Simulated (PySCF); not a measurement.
H6InP, singlet, geometry from GFN2-xTB (such geometries of metal compounds can be far from the true shape) (all electrons, no relativity), with bond 8-5 at 1.4 times its length; CASSCF(8,6)/STO-3G (PySCF).

The PySCF input:
```python
from pyscf import gto, scf, mcscf
import numpy

mol = gto.M(
    atom='''
In   -0.578152   -0.251405    0.354555
H     0.168128   -0.931587    1.711810
H    -1.496475    1.159457    0.518282
H    -0.831184   -1.234964   -1.013621
P     1.613338    0.731673   -0.942109
H     2.369426   -0.350326   -1.356775
H     2.682115    1.607749   -0.877873
H     1.086958    1.238102   -2.735919
''',
    basis='sto-3g',
    charge=0,
    spin=0,
    verbose=4,
)

mf = scf.RHF(mol)
mf.kernel()
mc = mcscf.CASSCF(mf, 6, 8)
mc.fix_spin_(ss=0.0)
mc.kernel()
occ = numpy.linalg.eigvalsh(mc.fcisolver.make_rdm1(mc.ci, mc.ncas, mc.nelecas))[::-1]
ss = mc.fcisolver.spin_square(mc.ci, mc.ncas, mc.nelecas)[0]
print('natural occupations', occ.round(4), ' <S^2>', round(ss, 4))
```

Q: Predict the main parts of the log of this PySCF run.

A: 
```
PySCF version 2.14.0

[INPUT] verbose = 4
[INPUT] num. atoms = 8
[INPUT] num. electrons = 70
[INPUT] charge = 0
[INPUT] spin (= nelec alpha-beta = 2S) = 0
[INPUT] symmetry False subgroup None
[INPUT] Mole.unit = angstrom
[INPUT] Symbol           X                Y                Z      unit          X                Y                Z       unit  Magmom
[...]
nuclear repulsion = 234.416670537925
number of shells = 22
number of NR pGTOs = 126
number of NR cGTOs = 42
basis = sto-3g
ecp = {}

******** <class 'pyscf.scf.hf.RHF'> ********
method = RHF
initial guess = minao
damping factor = 0
level_shift factor = 0
DIIS = <class 'pyscf.scf.diis.CDIIS'>
diis_start_cycle = 1
diis_space = 8
diis_damp = 0
SCF conv_tol = 1e-09
SCF conv_tol_grad = None
SCF max_cycles = 50
direct_scf = True
direct_scf_tol = 1e-13
Set gradient conv threshold to 3.16228e-05
Initial guess from minao.
init E= -6007.03823791931
[...]
cycle= 1 E= -6023.04024608847  delta_E=  -16  |g|= 0.445  |ddm|=  2.9
[...]
cycle= 2 E= -6023.1492433237  delta_E= -0.109  |g|= 0.0655  |ddm|= 0.99
[...]
cycle= 3 E= -6023.15260295692  delta_E= -0.00336  |g|= 0.0158  |ddm|= 0.177
[...]
cycle= 4 E= -6023.15282118811  delta_E= -0.000218  |g|= 0.00123  |ddm|= 0.0566
[...]
cycle= 5 E= -6023.15282284913  delta_E= -1.66e-06  |g|= 0.000338  |ddm|= 0.00424
[...]
cycle= 6 E= -6023.15282298386  delta_E= -1.35e-07  |g|= 7.78e-05  |ddm|= 0.0013
[...]
cycle= 7 E= -6023.15282298992  delta_E= -6.06e-09  |g|= 1.95e-05  |ddm|= 0.000266
[...]
cycle= 8 E= -6023.15282299032  delta_E= -4.02e-10  |g|= 2.59e-06  |ddm|= 7.49e-05
[...]
Extra cycle  E= -6023.15282299033  delta_E= -5.46e-12  |g|= 1.02e-06  |ddm|= 6.81e-06
converged SCF energy = -6023.15282299033

******** <class 'pyscf.mcscf.mc1step.CASSCF'> ********
CAS (4e+4e, 6o), ncore = 31, nvir = 5
max_cycle_macro = 50
max_cycle_micro = 4
conv_tol = 1e-07
conv_tol_grad = None
orbital rotation max_stepsize = 0.02
orbital rotation threshold for CI restart = 0.01
augmented hessian ah_max_cycle = 30
augmented hessian ah_conv_tol = 1e-12
augmented hessian ah_linear dependence = 1e-14
augmented hessian ah_level shift = 1e-08
augmented hessian ah_start_tol = 2.5
augmented hessian ah_start_cycle = 3
augmented hessian ah_grad_trust_region = 3
kf_trust_region = 3
kf_interval = 4
ci_response_space = 4
ci_grad_trust_region = 3
with_dep4 0
natorb = False
canonicalization = True
sorting_mo_energy = False
ao2mo_level = 2
internal_rotation = False
[...]
CASCI E = -6023.19835212639  S^2 = 0.0000000
[...]
macro iter  40 (  6 JK    1 micro), CASSCF E = -6023.22193307635  dE = -3.16314072e-07  S^2 = 0.0000000
               |grad[o]|=0.000112  |grad[c]|=0.00152  |ddm|=4.64e-05  |maxRot[o]|=0.0179
macro iter  41 ( 12 JK    3 micro), CASSCF E = -6023.22193094794  dE =  2.12840132e-06  S^2 = 0.0000000
               |grad[o]|=0.00026  |grad[c]|=0.0258  |ddm|=0.000568  |maxRot[o]|=0.0711
macro iter  42 ( 17 JK    4 micro), CASSCF E = -6023.22193256017  dE = -1.61222579e-06  S^2 = 0.0000000
               |grad[o]|=0.000567  |grad[c]|=0.00536  |ddm|=0.000125  |maxRot[o]|=0.0222
macro iter  43 ( 12 JK    3 micro), CASSCF E = -6023.22193329236  dE = -7.32192348e-07  S^2 = 0.0000000
               |grad[o]|=0.000218  |grad[c]|=0.00261  |ddm|=9.39e-05  |maxRot[o]|=0.0165
macro iter  44 (  6 JK    1 micro), CASSCF E = -6023.22193387580  dE = -5.83434485e-07  S^2 = 0.0000000
               |grad[o]|=0.000132  |grad[c]|=0.00183  |ddm|=4.83e-05  |maxRot[o]|=0.025
macro iter  45 (  6 JK    1 micro), CASSCF E = -6023.22193414399  dE = -2.68190888e-07  S^2 = 0.0000000
               |grad[o]|=0.000104  |grad[c]|=0.000579  |ddm|=2.08e-05  |maxRot[o]|=0.0108
macro iter  46 ( 12 JK    3 micro), CASSCF E = -6023.22193063831  dE =  3.50567370e-06  S^2 = 0.0000000
               |grad[o]|=0.0002  |grad[c]|=0.015  |ddm|=0.000276  |maxRot[o]|=0.0513
macro iter  47 ( 12 JK    3 micro), CASSCF E = -6023.22193302668  dE = -2.38836856e-06  S^2 = 0.0000000
               |grad[o]|=0.000562  |grad[c]|=0.00819  |ddm|=0.000151  |maxRot[o]|=0.0414
macro iter  48 ( 21 JK    4 micro), CASSCF E = -6023.22193277138  dE =  2.55303348e-07  S^2 = 0.0000000
               |grad[o]|=0.000345  |grad[c]|=0.0016  |ddm|=7.72e-05  |maxRot[o]|=0.0576
macro iter  49 ( 18 JK    3 micro), CASSCF E = -6023.22193415964  dE = -1.38826272e-06  S^2 = 0.0000000
               |grad[o]|=0.000345  |grad[c]|=0.000926  |ddm|=5.73e-05  |maxRot[o]|=0.0124
macro iter  50 (  7 JK    1 micro), CASSCF E = -6023.22193447863  dE = -3.18991624e-07  S^2 = 0.0000000
               |grad[o]|=0.000137  |grad[c]|=0.000275  |ddm|=2.45e-05  |maxRot[o]|=0.00718
1-step CASSCF not converged,  50 macro (524 JK 124 micro) steps
CASSCF canonicalization
Density matrix diagonal elements [1.89739112 1.94995586 1.99762251 1.98612417 0.13995719 0.02894916]
CASSCF energy = -6023.22193447863
CASCI E = -6023.22193447863  E(CI) = -27.2369551189440  S^2 = 0.0000000
natural occupations [2.     1.9973 1.9733 1.8608 0.1404 0.0283]  <S^2> 0.0
```

The run did not converge; its last values are not results.
